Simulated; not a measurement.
Reactions of CH8AsNSi, SMILES `C[AsH]N[SiH3]`.

Computed with an electronic-structure code on PBE0-D4/def2-TZVP structures; ΔE is electronic, products minus reactants. CCSD(T)/CBS adds triple-zeta CCSD(T) − MP2 to the extrapolated MP2 energy (def2 sets, frozen cores). This one scheme is used for every species, atoms too. Double bonds are as drawn, so ΔE can hold a change between cis and trans. DFT in def2-TZVPP. No spin–orbit coupling; open shells (•) take unrestricted orbitals. Spin–orbit coupling would lower the free atoms: a little for C, Si. Elements past krypton have def2 core potentials. For As, Sb outer-core shells are correlated without core-valence functions, so the limit isn't a true one: a few kJ/mol of doubt a bond, and 10 to 20 or more in all where bonds break to atoms. Scalar relativity is left out up to krypton. Each species was taken in one conformer, which may not be the lowest.

| reaction | ωB97M-V (kJ/mol) | MP2/CBS(def2) (kJ/mol) | PBE0-D4 (kJ/mol) | CCSD(T)/CBS(def2) (kJ/mol) |
| --- | --- | --- | --- | --- |
| `C[AsH]N[SiH3]` → As• + C• + 8 H• + N• + Si• | 3852 | 3836 | 3815 | 3844 |
| `C[AsH]N[SiH3]` → `[CH2]` (triplet) + `[SiH3]N[AsH2]` | 460 | 476 | 455 | 460 |
| `C[AsH]N[SiH3]` + `CC` → `CC[AsH]C` + `N[SiH3]` | 13 | 9 | 12 | 10 |
| `C[AsH]N[SiH3]` + CH₄ → `C[AsH]C` + `N[SiH3]` | 17 | 17 | 15 | 16 |
| `C[AsH]N[SiH3]` + `B/C=C/[SiH3]` → `CB/C=C/[SiH3]` + `[SiH3]N[AsH2]` | -28 | -21 | -29 | -24 |
| `C[AsH]N[SiH3]` → `C[AsH]`• + `[NH][SiH3]`• | 325 | 367 | 318 | 335 |
| `C[AsH]N[SiH3]` + CH₃NH₂ → `CN[AsH]C` + `N[SiH3]` | 8 | 8 | 9 | 9 |
| `C[AsH]N[SiH3]` + `[AlH3]` → `C[AsH][AlH2]` + `N[SiH3]` | -68 | -72 | -79 | -72 |
| `C[AsH]N[SiH3]` + `C#CC[SiH3]` → `C[AsH]C[SiH3]` + `C#CN[SiH3]` | 35 | 37 | 28 | 37 |
| `C[AsH]N[SiH3]` + `[CH3][SbH][SH]` → `C[S][SbH][CH3]` + `[SiH3]N[AsH2]` | 37 | 36 | 34 | 36 |

Largest T1 diagnostic: 0.015, for `[NH][SiH3]`•.

Wall-clock times of runs on species here (3 to 14 atoms): PBE0-D4/def2-TZVPP single point (21 runs), 0.25 to 6 s each; B97M-V/def2-TZVPP single point (18 runs), 1 to 15 s each; wB97M-V/def2-TZVPP single point (21 runs), 0.9 to 20 s each; PBE0-D4/def2-TZVP relaxation (21 runs), 0.85 to 64 s each; CCSD(T)/def2-TZVPP single point (21 runs), 0.55 s to 7.1 min each; PBE0-D4/def2-TZVP vibrational analysis (18 runs), 1.7 s to 3.7 min each. They ran on 2 to 4 threads of various AMD EPYC, Arm Neoverse and Intel Xeon processors (where recorded). Some hosts were shared, so the times are rough. The program was a development build.
